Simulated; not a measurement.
Reactions of C$_{2}$H$_{6}$BFSi, SMILES `C=C(F)B[SiH3]`.

Isolated molecules relaxed with PBE0-D4/def2-TZVP; ΔE leaves out vibrations. CBS: MP2 limit from def2 TZ/QZ plus the TZ coupled-cluster correction, frozen cores. This one scheme is used for every species, atoms too. Functionals use def2-TZVPP. Open shells (•) are unrestricted, without spin–orbit coupling. Spin–orbit coupling would lower the free atoms: a little for B, C, F, Si. One conformer a species, not always the lowest.

```
                                       reaction  HF/CBS(def2) (kJ/mol)  ωB97X-V (kJ/mol)  B2PLYP (kJ/mol)  PBE0-D4 (kJ/mol)  CCSD(T)/CBS(def2) (kJ/mol)
    `C=C(F)B[SiH3]` + H–F → `FB[SiH3]` + `C=CF`                   -127              -110             -111              -100                        -100
`C=C(F)B[SiH3]` + `OCO` → `OCOB[SiH3]` + `C=CF`                   -105              -106             -104              -100                        -103
      `C=C(F)B[SiH3]` + CH₄ → `C=C(F)BC` + SiH₄                    -25               -18              -19               -13                         -17
  `C=C(F)B[SiH3]` → B• + 2 C• + F• + 6 H• + Si•                   3017              4018             3968              4019                        3990
      `C=C(F)B[SiH3]` + H₂O → `C=C(F)BO` + SiH₄                   -179              -166             -171              -157                        -160
               `C=C(F)B[SiH3]` → `FB1CC1[SiH3]`                   -158              -176             -169              -178                        -172
  `C=C(F)B[SiH3]` + H₂O → `C=C(O)B[SiH3]` + H–F                      4                -8              -10               -16                         -14
```

Largest T1 diagnostic: 0.014, for `FB[SiH3]`.

Wall times of runs on species here (2 to 12 atoms): PBE0-D4/def2-TZVPP single point (13 runs), 0.15 to 3 s each; wB97X-V/def2-TZVPP single point (13 runs), 0.4 to 8 s each; PBE0-D4/def2-TZVP relaxation (13 runs), 0.76 to 91 s each; CCSD(T)/def2-TZVPP single point (13 runs), 0.25 s to 2.4 min each; PBE0-D4/def2-TZVP vibrational analysis (10 runs), 0.8 s to 2.2 min each. They ran on 2 to 4 threads of various AMD EPYC, Arm Neoverse and Intel Xeon processors (where recorded). Some hosts were shared with other jobs. The program was a development build.
